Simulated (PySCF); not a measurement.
# Telling isomers of C$_{7}$H$_{8}$NP apart by NMR

[PySCF 2.14: structure optimised with GFN2-xTB; NMR shieldings at PBE0/pcSseg-1/GIAO; a single conformation; no solvent model; non-relativistic Hamiltonian; one averaged value for each set of equivalent atoms]

Chemical shifts δ = σref − σ; ¹H and ¹³C vs TMS, all at this level. Splittings of carbon signals by F and P are missing where no couplings were computed. Where no couplings were computed, multiplicities follow the n + 1 count of equivalent neighbours, and m marks all less simple cases (inequivalent or close neighbours, rings, F or P nearby). Shifts are as computed. Against solution values, carbons near 30 ppm lie about +3 ppm off and those near 130 ppm about +5 ppm. Of 1211 compounds with measured shifts, 218 miss one by over three times the rms of a fit or turn the order of signals round; such compounds aren't used in these exercises.

(1) Tabulate the signals of `C=Cc1nccpc1C`, `C/C=P\c1ccccn1`, `C=Cc1ncc(C)cp1`, `c1cnc(C2CC2)pc1`, `c1cpc(C2CC2)cn1`, `C=CPc1cccnc1` and their relative energies.

(2) What is the quickest way to tell C/C=P\c1ccccn1 from c1cpc(C2CC2)cn1?

(3) What is the quickest way to tell C/C=P\c1ccccn1 from C=CPc1cccnc1?

(4) What is the quickest way to tell C=Cc1nccpc1C from C=Cc1ncc(C)cp1?

Answers

(1) 
| SMILES | carbon types | δC | δH | E rel. (kcal/mol) |
| --- | --- | --- | --- | --- |
| C=Cc1nccpc1C | 2×C 3×CH 1×CH2 1×CH3 | 167.1, 158.0, 156.4, 154.5, 138.9, 132.4, 25.8 | 9.22 (m, 1H), 8.64 (m, 1H), 7.76 (m, 1H), 7.35 (m, 1H), 6.10 (m, 1H), 2.91 (m, 3H) | 0.0 |
| C/C=P\c1ccccn1 | 1×C 5×CH 1×CH3 | 202.8, 173.6, 154.7, 141.3, 134.4, 127.1, 23.8 | 9.08 (m, 1H), 9.05 (m, 1H), 7.97 (m, 1H), 7.84 (m, 1H), 7.32 (m, 1H), 2.72 (m, 3H) | 0.2 |
| C=Cc1ncc(C)cp1 | 2×C 3×CH 1×CH2 1×CH3 | 197.0, 175.1, 153.3, 152.8, 135.1, 124.9, 23.4 | 9.47 (m, 1H), 8.82 (m, 1H), 7.45 (m, 1H), 7.25 (m, 1H), 5.96 (m, 1H), 2.43 (s, 3H) | 0.4 |
| c1cnc(C2CC2)pc1 | 1×C 4×CH 2×CH2 | 214.3, 176.2, 150.0, 125.8, 30.3, 23.0 | 9.59 (m, 1H), 8.87 (m, 1H), 7.46 (m, 1H), 2.60 (m, 1H), 1.52 (m, 2H), 1.03 (m, 2H) | 5.7 |
| c1cpc(C2CC2)cn1 | 1×C 4×CH 2×CH2 | 183.5, 155.9, 155.1, 154.3, 24.1, 22.9 | 9.29 (m, 1H), 9.18 (m, 1H), 8.81 (m, 1H), 2.02 (m, 1H), 1.52 (m, 2H), 0.94 (m, 2H) | 6.0 |
| C=CPc1cccnc1 | 1×C 5×CH 1×CH2 | 157.9, 154.4, 146.8, 144.7, 139.8, 128.9, 127.9 | 9.09 (m, 1H), 8.85 (d, 1H), 7.97 (m, 1H), 7.39 (m, 1H), 6.26 (m, 1H), 5.95 (m, 1H), 5.79 (m, 1H), 4.85 (m, 1H) | 4.4 |

Energies are electronic energies at PBE0/pcSseg-1 on these geometries, without zero-point or thermal terms, each for the one conformer computed, which needn't be the lowest.

(2) Count the carbon signals: 7 against 6. The first has a methyl carbon (CH3) at 23.8 ppm, the second a three-membered-ring carbon (CH2) at 24.1 ppm. Their most deshielded carbons lie at 202.8 and 183.5 ppm.

(3) Both give the same number of carbon signals, but DEPT or the intensities differ. The first has a methyl carbon (CH3) at 23.8 ppm, the second a terminal =CH2 carbon at 128.9 ppm. Their most deshielded carbons lie at 202.8 and 157.9 ppm.

(4) Both give the same number of carbon signals, with the same numbers of each carbon type, so the positions decide. The first has a substituted aromatic carbon (C) at 167.1 ppm, the second a substituted aromatic carbon next to a ring nitrogen (C) at 197.0 ppm.

Timing: 6 timed runs behind this (PBE0/pcSseg-1 NMR shielding; inputs of 17 atoms) took 29 s to 2.2 min of wall time each (median 35 s), on one thread of Arm Neoverse V1 or Arm Neoverse V2 (where recorded). Some hosts were shared with other jobs.
